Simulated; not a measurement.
Q: These are the eigenvalues of the occupied orbitals of an atom or ion with whole-number occupations (hartree). Method: non-relativistic Kohn-Sham, LDA (Slater exchange, Perdew-Wang correlation), spin-unpolarised, spherical densities, point nucleus; computed with a radial shooting solver on a logarithmic mesh with Libxc functionals.

1s: -4502.550
2s: -815.2807
2p: -792.1611
3s: -229.0394
3p: -217.4786
3d: -195.8158
4s: -77.08165
4p: -71.55762
4d: -61.20162
4f: -46.75613
5s: -33.19095
5p: -30.79454
5d: -26.44199

Which element is it, and in what charge state? The configuration may be excited.

A: Z = 101, mendelevium, charge +25: Md25+ in [Xe] 4f14 5d8. The list shows which subshells hold electrons but not how many an open one holds; the 1s level, -4502.5 hartree, gives Z - s = 94.9 by -(Z - s)^2/2, which with screening narrows Z to a few neighbours, and the depths of the outer levels then fix element, charge and occupations together.

Cost: the run behind this took 0.1 s of wall time on one thread (processor not recorded).
